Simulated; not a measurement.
Born–Oppenheimer molecular dynamics of CH10FNOSi (15 atoms, charge 0, multiplicity 1). It starts from a rough guess of a transition structure, not a stationary point.

Method: UHF/STO-3G.

```json
{
  "ensemble": "NVE (velocity Verlet)",
  "time step": "0.5 fs",
  "steps asked": "150",
  "starting velocities drawn for": "100 K",
  "seed": "964799"
}
```

First frame:

```xyz
15
Properties=species:S:1:pos:R:3
Si -0.346 0.937 0.173
H 0.062 -0.889 0.117
O -1.296 1.020 -1.161
C -0.990 0.910 -2.513
H 0.915 1.567 -0.191
H -1.463 1.229 1.042
H 0.958 -0.452 2.163
F 0.595 0.673 1.923
H 0.500 -1.480 0.771
N 1.121 -1.755 1.928
H -0.596 -0.085 -2.742
H -0.244 1.655 -2.805
H -1.903 1.074 -3.088
H 2.080 -2.046 1.834
H 0.608 -2.358 2.549
```

(1) How far do the bonds stretch over the last three quarters of this one trajectory? (Pairs bonded in most of those frames.)

## Answers

(1) 
```json
{"bond": "Si1–H2", "mean (Å)": "1.505", "spread (Å)": "0.225", "shortest": "1.17", "longest": "1.82"}
{"bond": "Si1–O3", "mean (Å)": "1.721", "spread (Å)": "0.049", "shortest": "1.64", "longest": "1.79"}
{"bond": "Si1–H5", "mean (Å)": "1.426", "spread (Å)": "0.013", "shortest": "1.40", "longest": "1.45"}
{"bond": "Si1–H6", "mean (Å)": "1.427", "spread (Å)": "0.020", "shortest": "1.38", "longest": "1.47"}
{"bond": "O3–C4", "mean (Å)": "1.424", "spread (Å)": "0.014", "shortest": "1.39", "longest": "1.44"}
{"bond": "C4–H11", "mean (Å)": "1.098", "spread (Å)": "0.003", "shortest": "1.09", "longest": "1.11"}
{"bond": "C4–H12", "mean (Å)": "1.098", "spread (Å)": "0.003", "shortest": "1.09", "longest": "1.11"}
{"bond": "C4–H13", "mean (Å)": "1.094", "spread (Å)": "0.010", "shortest": "1.08", "longest": "1.11"}
{"bond": "H7–F8", "mean (Å)": "1.008", "spread (Å)": "0.112", "shortest": "0.84", "longest": "1.17"}
{"bond": "H9–N10", "mean (Å)": "1.050", "spread (Å)": "0.078", "shortest": "0.88", "longest": "1.24"}
{"bond": "N10–H14", "mean (Å)": "1.059", "spread (Å)": "0.092", "shortest": "0.89", "longest": "1.21"}
{"bond": "N10–H15", "mean (Å)": "1.051", "spread (Å)": "0.077", "shortest": "0.92", "longest": "1.18"}
```

Mean temperature of the second half: 1358 K. The conserved energy stayed within 3.6 meV per atom of its start (net change -1.6 meV per atom), so there is no drift, though single steps change it by up to 38 meV in the whole system, a sign of fast motions only just resolved. The system heated up, since it started high on the potential surface and ran downhill. A run of 0.075 ps of so small a system gives no equilibrium averages. The orbitals stay closed-shell, which can raise the energy where a bond breaks towards radicals; this wasn't checked here. Limits of this set-up: minimal basis.

Time of the run: 9.4 min on 1 CPU thread of a shared host.
